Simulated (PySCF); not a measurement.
All runs: PySCF with density fitting, gas phase, non-relativistic, closed shells, each molecule at its own PBE0-D3(BJ)/def2-TZVP geometry. Shieldings use GIAOs. B97-2: 21 % exact exchange; KT3: no exact exchange.

Mean 13C shielding (ppm):

```json
{"molecule": "Cc1cccc(N)c1", "B97-2/pcSseg-2": "67.9", "KT3/pcSseg-2": "73.2"}
{"molecule": "NCc1ccccc1", "B97-2/pcSseg-2": "59.2", "KT3/pcSseg-2": "64.4"}
{"molecule": "CCCCCl", "B97-2/pcSseg-2": "151.2", "KT3/pcSseg-2": "148.1"}
{"molecule": "Cc1cccc(C)n1", "B97-2/pcSseg-2": "73.9", "KT3/pcSseg-2": "?"}
{"molecule": "CC(C)CCl", "B97-2/pcSseg-2": "150.1", "KT3/pcSseg-2": "147.6"}
{"molecule": "C[Si](C)(C)Cl", "B97-2/pcSseg-2": "181.7", "KT3/pcSseg-2": "179.4"}
{"molecule": "CC(C)(C)Cl", "B97-2/pcSseg-2": "139.7", "KT3/pcSseg-2": "137.6"}
{"molecule": "CCc1ccncc1", "B97-2/pcSseg-2": "72.2", "KT3/pcSseg-2": "76.3"}
```

Problem. Predict the missing value of `Cc1cccc(C)n1` from the other molecules.

Solution. The functional change moves the other 7 molecules by +0.7 ppm on average (standard deviation 4.0), which puts `Cc1cccc(C)n1` at 73.9 + 0.7 = 74.6 ppm. A straight line through the pairs, y = 0.923x + 9.68, gives 77.9 ppm. The run gave 78.4 ppm: the mean change misses by 3.8, the line by 0.5 ppm.

Problem. Which of the two rules would one have trusted beforehand?

Solution. Leaving out each listed molecule in turn and predicting it from the rest, the mean change misses by 4.21 ppm on average and the line by 1.20; so the fitted line, and for `Cc1cccc(C)n1` it was the closer one.

Problem. Is the change the same for all, and does it alter the order of the molecules?

Solution. Among the 7 molecules with both values given it runs from -3.1 ppm for `CCCCCl` to +5.3 ppm for `Cc1cccc(N)c1`; `Cc1cccc(C)n1` moves by +4.5 ppm, inside this range. The change is not of one sign for all. No pair among the 7 changes order.

Neither level serves as a reference here, and other classes of molecule may behave otherwise.

Wall times with 14 to 17 atoms in the input: B97-2/pcSseg-2 NMR shielding (8 runs), 32 s to 3.1 min each; KT3/pcSseg-2 NMR shielding (8 runs), 44 s to 3.9 min each. They ran on 1 to 2 threads of various AMD EPYC, Arm Neoverse and Intel Xeon processors. The times give a sense of scale, and aren't a controlled comparison. The hosts were shared, so the times are rough.
